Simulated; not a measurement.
Computed with an electronic-structure code on PBE0-D4/def2-TZVP structures; ΔE is electronic, products minus reactants. CCSD(T)/CBS adds triple-zeta CCSD(T) − MP2 to the extrapolated MP2 energy (def2 sets, frozen cores). DFT in def2-TZVPP. B3LYP here is the variant with VWN-RPA as its local correlation; programs differ in this. Elements past krypton have def2 core potentials. For In, Te outer-core shells are correlated without core-valence functions, which leaves a few kJ/mol of doubt a bond. One conformer a species, not always the lowest.

Reaction (formal exchange of groups at the In–O bond): `C[O][In]([CH3])[F]` + `COC(F)[TeH]` → `[CH3][In]([F])[TeH]` + `COC(F)OC`

CCSD(T)/CBS gives -1.33 eV.

Question: Another level gave -1.42 eV. Which?
A. HF/def2-TZVPP
B. PBE0/def2-TZVPP
C. B3LYP-D4/def2-TZVPP
D. r2SCAN/def2-TZVPP

Answer: D. r2SCAN -1.42, HF/def2-TZVPP -1.74, PBE0 -1.50, B3LYP-D4 -1.34 eV.

Largest T1 diagnostic among the species: 0.016.

In def2-TZVPP, CCSD(T) changes the Hartree–Fock value by +0.36 eV (the triples alone add +0.05 eV) and MP2 changes it by +0.35 eV. From PBE to PBE0 (25 % exact exchange), in def2-TZVPP and without D4, ΔE moves by −0.18 eV.

CCSD(T)/CBS has its own doubt, a few kJ/mol and more with outer-core shells, so smaller differences from it don't rank the levels.

Wall times of runs on species here: CCSD(T)/def2-TZVPP single point (4 runs), 11 s to 5.6 min each. They ran on 2 to 4 threads of AMD EPYC 7R13 or Arm Neoverse V2 (where recorded), plus one NVIDIA H100 GPU for one of the runs. Some shared hosts and GPUs; development build.
